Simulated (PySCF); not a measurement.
Several orderings of computed values.

Species are written as SMILES; each is one conformer at its optimised geometry, gas phase (atoms past krypton carry core potentials, spin–orbit coupling is left out); the electronic structure was computed with PySCF and density fitting.

The conformers computed, where there is a choice (atom-mapped SMILES and torsion angles):
- `[CH2:1]=[CH:2][N:3]([CH3:4])[CH3:5]`: C1–C2–N3–C4 156°
- `[CH3:1]/[CH:2]=[CH:3]/[CH2:4][Cl:5]`: C2–C3–C4–Cl5 117°
- `[CH3:1]/[N:2]=[CH:3]\[C:4]([C:5]#[N:6])=[C:7]([CH3:8])[CH3:9]`: N2–C3–C4–C5 -38°
- `[CH3:1][N:2]([CH3:3])[c:4]1[cH:5][cH:6][cH:7][n:8][cH:9]1`: C1–N2–C4–C5 -4°
- `[H]/[N:5]=[CH:4]\[CH2:3][CH2:2][CH3:1]`: C1–C2–C3–C4 65°, C2–C3–C4–N5 -125°

The conformers of `ClC[C@H]1CBCCC1` and `O=CO[SiH2]N1CCCC1` aren't listed.

(1) Rank by HOMO energy, highest first (CAM-B3LYP/def2-SVPD at PBE0-D3(BJ)/def2-SVP geometries).
A. `C/N=C\C(C#N)=C(C)C`
B. `O=CO[SiH2]N1CCCC1`
C. `ClC[C@H]1CBCCC1`
D. `C1CCNC1`
E. `C[CH2][In]([CH3])[CH2]C`
F. `C/C=C/CCl`
G. `C=CN(C)C`

(2) Give the two extremes of that set in hartree.

(3) Rank by lowest triplet excitation (Tamm–Dancoff), lowest first (TDA CAM-B3LYP/def2-SVPD at PBE0-D3(BJ)/def2-SVP geometries).
A. `C1CCNC1`
B. `ClC[C@H]1CBCCC1`
C. `C/C=C/CCl`
D. `C/N=C\C(C#N)=C(C)C`
E. `CN(C)c1cccnc1`
F. `C=CN(C)C`
G. `O=CO[SiH2]N1CCCC1`

(4) Rank by lowest singlet excitation, highest first (TDDFT CAM-B3LYP/def2-SVPD at PBE0-D3(BJ)/def2-SVP geometries).
A. `[H]/N=C\CCC`
B. `ClC[C@H]1CBCCC1`
C. `C[CH2][In]([CH3])[CH2]C`
D. `O=CO[SiH2]N1CCCC1`
E. `C1CCNC1`
F. `C/C=C/CCl`
G. `CN(C)c1cccnc1`

(5) By how much do the two ends of that ranking differ?

(6) Rank by HOMO–LUMO gap, lowest first (CAM-B3LYP/def2-SVPD at PBE0-D3(BJ)/def2-SVP geometries).
A. `CC(=C(/C=N\C)C#N)C`
B. `ClC[C@H]1CBCCC1`
C. `C(/CCl)=C\C`
D. `C=CN(C)C`
E. `[H]/N=C\CCC`
F. `C[CH2][In]([CH3])[CH2]C`
G. `C1CCNC1`

(7) Rank by dipole moment, lowest first (CAM-B3LYP/def2-SVPD at PBE0-D3(BJ)/def2-SVP geometries).
A. `C1CCNC1`
B. `C/C=C/CCl`
C. `C/N=C\C(C#N)=C(C)C`
D. `CN(C)c1cccnc1`
E. `C=CN(C)C`
F. `[H]/N=C\CCC`

(8) By how much do the two ends of that ranking differ?

(9) Rank by electronic spatial extent ⟨r²⟩ about the centre of nuclear charge, lowest first (CAM-B3LYP/def2-SVPD at PBE0-D3(BJ)/def2-SVP geometries).
A. `C1CCNC1`
B. `C=CN(C)C`
C. `C(/C=C/C)Cl`
D. `[H]/N=C\CCC`
E. `C(C(=C(C)C)/C=N\C)#N`

(10) Give the two extremes of that set in Å².

Answers

(1) G (-6.89 eV), E (-7.74 eV), D (-8.04 eV), B (-8.23 eV), A (-8.68 eV), F (-8.81 eV), C (-9.49 eV).

(2) `ClC[C@H]1CBCCC1`: -0.349 Eh; `C=CN(C)C`: -0.253 Eh.

(3) D (3.20 eV), E (3.56 eV), F (3.95 eV), C (4.21 eV), G (5.21 eV), B (5.37 eV), A (5.92 eV).

(4) F (6.73 eV), E (6.14 eV), B (5.86 eV), D (5.74 eV), A (5.37 eV), G (4.56 eV), C (4.24 eV).

(5) By 2.49 eV, between `C/C=C/CCl` and `C[CH2][In]([CH3])[CH2]C`.

(6) F (7.56 eV), A (7.89 eV), D (8.18 eV), G (9.35 eV), C (9.57 eV), B (9.75 eV), E (9.92 eV).

(7) A (1.34 D), E (1.63 D), B (2.49 D), F (2.74 D), D (3.79 D), C (4.66 D).

(8) By 3.32 D, between `C/N=C\C(C#N)=C(C)C` and `C1CCNC1`.

(9) A (391 bohr²), B (479 bohr²), D (527 bohr²), C (826 bohr²), E (1368 bohr²).

(10) `C1CCNC1`: 109 Å²; `C/N=C\C(C#N)=C(C)C`: 383 Å².

Timing: 9 timed runs behind this (TDDFT CAM-B3LYP/def2-SVPD; inputs of 12 to 20 atoms) needed 35 s to 21 min of wall time each (median 95 s), on one thread of various Arm Neoverse and Intel Xeon processors (where recorded). Some hosts were shared, so the times are rough.
